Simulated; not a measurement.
The gradient vanishes at this geometry of SbF3.

```xyz
4

Sb     0.0279    -0.0051     0.7440
F     -1.2466    -1.0113    -0.2085
F     -0.2671     1.5802    -0.2274
F      1.4856    -0.5638    -0.3080
```
Charge 0, spin multiplicity 1.

Problem. A frequency calculation with frozen-core MP2/def2-TZVP with def2 ECPs, restricted follows. What does it show?

Solution. Minimum. Modes (cm⁻¹): 205, 205, 254, 655, 655, 678.
